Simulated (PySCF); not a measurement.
Predicted microwave data (PBE0/def2-SVPD in PySCF (dipole) on a GFN2-xTB geometry, gas phase) for one isomer of C6H9NSi:

| Item | Value |
| --- | --- |
| Rotational constants | A = 2693, B = 1306, C = 1024 MHz |
| Dipole components | \|μa\| = 0.14 D, \|μb\| = 4.47 D, \|μc\| = 0.71 D |
| Inertial defect | -80.79 u·Å² |
| κ | -0.66 |

Question: Which structure is it? (One computed conformer of each.)
A. `[N:1]#[C:2][C@:3]1([CH2:4][SiH3:5])[C@@H:6]2[CH2:7][C@H:8]12` with C2–C3–C4–Si5 68°
B. `[CH2:1]=[C:2]1[CH2:3][N:4]([C:5]2=[CH:6][CH2:7]2)[SiH2:8]1` with C3–N4–C5–C6 180°
C. `[CH:1]1=[CH:2][SiH2:3][N:4]([C:5]2=[CH:6][CH2:7]2)[CH2:8]1` with Si3–N4–C5–C6 0°
D. `[SiH3:1][CH2:2][c:3]1[cH:4][cH:5][cH:6][cH:7][n:8]1` with Si1–C2–C3–C4 -87°

Answer: A. It is N#C[C@]1(C[SiH3])[C@@H]2C[C@@H]21, an asymmetric top, point group C1. The candidates at the same level (rigid rotor, commonest isotopes):

| SMILES | A (MHz) | B (MHz) | C (MHz) | μa (D) | μb (D) | μc (D) | Δ (u·Å²) | point group | rotor |
| --- | --- | --- | --- | --- | --- | --- | --- | --- | --- |
| C=C1CN(C2=CC2)[SiH2]1 | 4309 | 1068 | 874.2 | 1.97 | 0.09 | 0.00 | -12.42 | Cs | asymmetric top |
| [SiH3]Cc1ccccn1 | 4027 | 1051 | 948.2 | 0.81 | 1.64 | 0.07 | -73.25 | C1 | near-prolate asymmetric top |
| C1=C[SiH2]N(C2=CC2)C1 | 3826 | 1277 | 980.5 | 1.90 | 0.71 | 0.00 | -12.35 | Cs | asymmetric top |
| N#C[C@]1(C[SiH3])[C@@H]2C[C@@H]21 | 2693 | 1306 | 1024 | 0.14 | 4.47 | 0.71 | -80.79 | C1 | asymmetric top |

`[SiH3]Cc1ccccn1` has A 50 % too high; `C1=C[SiH2]N(C2=CC2)C1` has A 42 % too high; `C=C1CN(C2=CC2)[SiH2]1` has A 60 % too high. No structure here is proved a minimum.

Cost: 4 timed runs behind this (TDDFT PBE0/def2-SVPD; inputs of 17 atoms) took 34 to 82 s of wall time each, on one thread of Arm Neoverse V1 or Intel Xeon 6975P-C (where recorded). Some hosts were shared, so the times are rough.
